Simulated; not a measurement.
Abridged output of a molecular run:

```
Functional definition: HF
976 factors; integrals over basis functions are off by at most 1.2e-3 eV
mean field evaluation 1: about -27187.1477 eV, gradient 3.3e1 eV
mean field evaluation 2: about -27187.2250 eV, gradient 3.3e1 eV
mean field evaluation 4: about -27189.7862 eV, gradient 4.3e0 eV
mean field evaluation 8: about -27189.8402 eV, gradient 2.8e-1 eV
mean field -27189.84060588 eV, -999.2082123302 hartree, gradient 2.4e-6 eV, S^2 0.000000; 0 other end points of the search recorded, 0 dependent functions left out
14 core orbitals not correlated: weight in the atoms' cores, before any rotation towards them, 1.000 or more for the frozen orbitals, at most 0.000 for the correlated occupied ones
reference -27189.84060588 eV, -999.2082123302 hartree; 17, 17 occupied and 71, 71 virtual orbitals, 976 factors
second order -22.73427119 eV of doubles, -0.00000000 eV of singles
cycle   1  -23.02595560 eV  change   -2.9e-1 eV  update   1.1e-1
cycle   2  -23.57643524 eV  change   -5.5e-1 eV  update   3.6e-2
cycle   3  -23.73085277 eV  change   -1.5e-1 eV  update   1.9e-2
cycle   4  -23.72684046 eV  change    4.0e-3 eV  update   4.9e-3
cycle   5  -23.72413317 eV  change    2.7e-3 eV  update   2.1e-3
cycle   6  -23.72507568 eV  change   -9.4e-4 eV  update   6.3e-4
cycle   7  -23.72479340 eV  change    2.8e-4 eV  update   2.7e-4
cycle   8  -23.72468330 eV  change    1.1e-4 eV  update   1.1e-4
cycle   9  -23.72473782 eV  change   -5.5e-5 eV  update   5.4e-5
cycle  10  -23.72473673 eV  change    1.1e-6 eV  update   1.8e-5
perturbative correction -0.70937939 eV, -0.0260692117 hartree
Total energy: -27214.27472200 eV, -1000.1061495357 hartree
```

Its atoms:

Cartesian coordinates in Å:
```
F 0.7272 1.6814 1.4037
C 0.3549 0.7662 0.5243
C 0.7307 0.6052 -0.7501
O 0.0749 -0.5218 -1.2541
Si -0.5793 -0.7994 0.2838
Cl -2.6067 -0.8082 0.3125
H 1.4077 1.1339 -1.4115
H -0.1095 -2.0574 0.8915
```

Q: Which basis set was used?
A. def2-TZVPP
B. cc-pV(Q+d)Z
C. def2-SVP
D. def2-TZVPPD

A: C. It gives 102 functions.

Q: Write the keys of the input that set method, charge and spin (a neutral closed shell needs none for the last two).

A: 
```yaml
correlation: {method: ccsd_t}
```

Wall-clock times of runs on this molecule (8 atoms): CCSD(T)/def2-SVP single point, 4.2 s; CCSD(T)/def2-TZVPP single point, 1.7 min. They ran on 4 threads of AMD EPYC 7B13. The hosts were shared, so the times are rough. The program was a development build.
